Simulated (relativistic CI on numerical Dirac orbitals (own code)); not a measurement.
Level scheme of Cn LII

These numbers are calculated, not measured: Dirac-Coulomb-Breit CI, separate exchange-only KLI orbitals for each configuration, a model potential for QED, unscaled Slater integrals (own radial code, finite nucleus).

CI space (outside the closed core [Kr]): 4d¹⁰4f¹⁴5s, 4d¹⁰4f¹⁴5p, 4d¹⁰4f¹⁴5d, 4d¹⁰4f¹³5s², 4d¹⁰4f¹⁴5f, 4d¹⁰4f¹⁴5g, 4d¹⁰4f¹²5s5p², 4d¹⁰4f¹³5s5p, 4d¹⁰4f¹³5p², 4d¹⁰4f¹²5s²5p, 4d¹⁰4f¹²5s5d², 4d⁹4f¹⁴5s², 4d¹⁰4f¹³5p5d, 4d¹⁰4f¹⁴6s, 4d¹⁰4f¹³5s5d, 4d¹⁰4f¹²5s²5d. Levels of other configurations are missing.

The lowest level is 4d¹⁰4f¹⁴5s ²S1/2, with 100 % of that term; Hund's rules for 4d¹⁰4f¹⁴5s give ²S with J = 1/2, in agreement.

```csv
No.,Configuration,Term,J,E (eV),%,Next component (%)
1,4d¹⁰4f¹⁴5s,²S,1/2,0.000,100,
2,4d¹⁰4f¹⁴5p,²P°,1/2,114.097,100,
3,4d¹⁰4f¹⁴5p,²P°,3/2,393.840,100,
4,4d¹⁰4f¹³5s²,²F°,7/2,396.129,100,
5,4d¹⁰4f¹³5s²,²F°,5/2,433.773,100,
6,4d¹⁰4f¹³5s5p,⁴D,7/2,497.542,31,27 ⁴F
7,4d¹⁰4f¹³5s5p,²G,9/2,505.580,42,33 ⁴G
8,4d¹⁰4f¹³5s5p,²G,7/2,505.742,33,28 ²F
9,4d¹⁰4f¹³5s5p,²D,5/2,506.080,39,26 ²F
10,4d¹⁰4f¹³5s5p,⁴G,5/2,535.454,56,16 ²F
11,4d¹⁰4f¹³5s5p,²G,7/2,543.481,42,31 ⁴G
12,4d¹⁰4f¹³5s5p,²D,5/2,544.061,29,28 ²F
13,4d¹⁰4f¹³5s5p,⁴F,3/2,544.389,46,42 ²D
14,4d¹⁰4f¹⁴5d,²D,3/2,564.812,99,
15,4d¹⁰4f¹⁴5d,²D,5/2,612.378,100,
16,4f¹³5p²(1S),²F°,7/2,625.586,38,17 ⁴F°
17,4f¹³5p²(1S),²F°,5/2,663.974,42,29 ⁴G°
18,4d¹⁰4f¹³5s5p,⁴G,11/2,779.438,100,
19,4d¹⁰4f¹³5s5p,²D,3/2,781.634,74,23 ⁴D
20,4d¹⁰4f¹³5s5p,⁴D,5/2,782.327,38,30 ²F
21,4d¹⁰4f¹³5s5p,²F,7/2,783.436,35,29 ⁴D
22,4d¹⁰4f¹³5s5p,⁴F,9/2,783.600,55,27 ²G
23,4d¹⁰4f¹³5s5p,²D,5/2,793.929,67,20 ²F
24,4d¹⁰4f¹³5s5p,²G,9/2,795.273,71,15 ⁴F
25,4d¹⁰4f¹³5s5p,²F,7/2,798.025,67,17 ²G
26,4d¹⁰4f¹³5s5p,⁴D,1/2,815.417,100,
27,4d¹⁰4f¹³5s5p,⁴D,3/2,817.792,63,24 ⁴F
28,4d¹⁰4f¹³5s5p,²G,9/2,819.123,59,37 ⁴G
29,4d¹⁰4f¹⁴5f,²F°,5/2,819.396,100,
30,4d¹⁰4f¹³5s5p,⁴F,5/2,820.653,48,22 ⁴D
31,4d¹⁰4f¹³5s5p,⁴F,7/2,821.285,32,29 ⁴G
32,4d¹⁰4f¹³5s5p,²D,3/2,831.429,71,27 ⁴F
33,4d¹⁰4f¹⁴5f,²F°,7/2,832.860,100,
34,4d¹⁰4f¹³5s5p,²G,7/2,833.297,68,17 ²F
35,4d¹⁰4f¹³5s5p,²F,5/2,835.439,68,14 ⁴G
36,4f¹³5p²(3P),⁴F°,9/2,899.800,54,31 ⁴G°
37,4f¹³5p²(3P),²F°,5/2,901.336,49,27 ⁴F°
38,4f¹³5p²(1D),²H°,11/2,901.813,65,32 ⁴G°
39,4f¹³5p²(1D),²P°,3/2,901.931,58,30 ²D°
40,4f¹³5p²(1D),²D°,5/2,903.353,68,20 ⁴D°
41,4f¹³5p²(3P),²G°,7/2,903.363,42,22 ⁴D°
42,4f¹³5p²(1D),²F°,7/2,904.986,56,32 ⁴D°
43,4f¹³5p²(1D),²G°,9/2,905.996,70,19 ⁴G°
44,4f¹²(3H)5p,⁴G°,11/2,906.318,55,23 ²H°
45,4f¹²(3H)5p,²I°,13/2,907.383,43,26 ⁴I°
```

Energies count from the lowest computed level; ° marks odd parity. Percentages are summed over parent terms; the parents shown are those of the largest component, closed shells are left out there.

The mean weight of the leading LS term, summed over parents, in these 45 levels is 64 %, and that of the leading jj configuration (from the same eigenvectors) 99 %, so jj coupling describes them better and the LS labels are nominal.

At this charge energies of transitions that change n are usually good to better than 1 %, and those within a shell (Δn = 0) to a few per cent.

LS names give the leading component of a level, which can be under half, so a name can repeat, a term be missing and a line seem to break the LS rules.

Time and hardware: the calculation behind this took 1.9 s on one thread (processor not recorded).
